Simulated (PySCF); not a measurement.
C2H9BN2. Atoms are numbered in the order given.

```xyz
14

B     -0.5530     0.1101     0.5532
H     -1.1921     0.0223     1.5809
N      0.6442    -0.6292     0.4342
C      1.1739    -1.5399     1.4110
H      1.2102    -0.5406    -0.4011
H      2.1801    -1.2472     1.7628
H      1.2468    -2.5765     1.0336
H      0.5123    -1.5578     2.2885
N     -1.0489     0.9468    -0.4751
C     -0.4477     1.1891    -1.7570
H     -1.8732     1.4962    -0.2785
H      0.2898     2.0154    -1.7542
H     -1.2073     1.4323    -2.5170
H      0.0739     0.2873    -2.1184
```
Charge 0, spin multiplicity 1.

The structure is a stationary point at PBE0-D3(BJ)/def2-SVP. This is a generated structure with no PubChem entry under its InChIKey; it may be hypothetical. One conformer was computed; it need not be the lowest.

The numbers are results of PBE0/def2-TZVP (PySCF), not measurements.

Atomic charges (e):

| atom | Mulliken | Löwdin | meta-Löwdin | IAO |
|---|---|---|---|---|
| B1 | (withheld) | -0.70 | 0.04 | 0.13 |
| H2 | -0.02 | 0.06 | -0.02 | -0.02 |
| N3 | -0.32 | 0.12 | -0.34 | -0.43 |
| C4 | (withheld) | -0.32 | -0.23 | -0.29 |
| H5 | (withheld) | 0.18 | 0.22 | 0.26 |
| H6 | 0.12 | 0.11 | 0.10 | 0.13 |
| H7 | 0.12 | 0.11 | 0.10 | 0.13 |
| H8 | 0.13 | 0.13 | 0.12 | 0.15 |
| N9 | -0.34 | 0.11 | -0.34 | -0.43 |
| C10 | (withheld) | -0.33 | -0.23 | -0.30 |
| H11 | (withheld) | 0.19 | 0.24 | 0.27 |
| H12 | 0.13 | 0.11 | 0.10 | 0.13 |
| H13 | 0.13 | 0.12 | 0.12 | 0.14 |
| H14 | 0.11 | 0.12 | 0.11 | 0.13 |

**Question.** Fill in the missing entries. (Estimate from the structure and the level; the computed values follow.)

**Answer.** 
- B1, Mulliken: 0.08
- C4, Mulliken: -0.26
- H5, Mulliken: 0.20
- C10, Mulliken: -0.28
- H11, Mulliken: 0.22

Computed Mayer and Wiberg (Löwdin basis) orders of the bonds:
| bond | Mayer | Wiberg |
|---|---|---|
| B1–H2 | 0.99 | 0.87 |
| B1–N3 | 1.29 | 1.69 |
| N3–C4 | 0.96 | 1.35 |
| N3–H5 | 0.92 | 0.84 |
| C4–H6 | 0.97 | 0.93 |
| C4–H7 | 0.97 | 0.93 |
| C4–H8 | 0.98 | 0.90 |
| B1–N9 | 1.28 | 1.69 |
| N9–C10 | 0.96 | 1.36 |
| N9–H11 | 0.92 | 0.84 |
| C10–H12 | 0.97 | 0.93 |
| C10–H13 | 0.97 | 0.92 |
| C10–H14 | 0.97 | 0.91 |
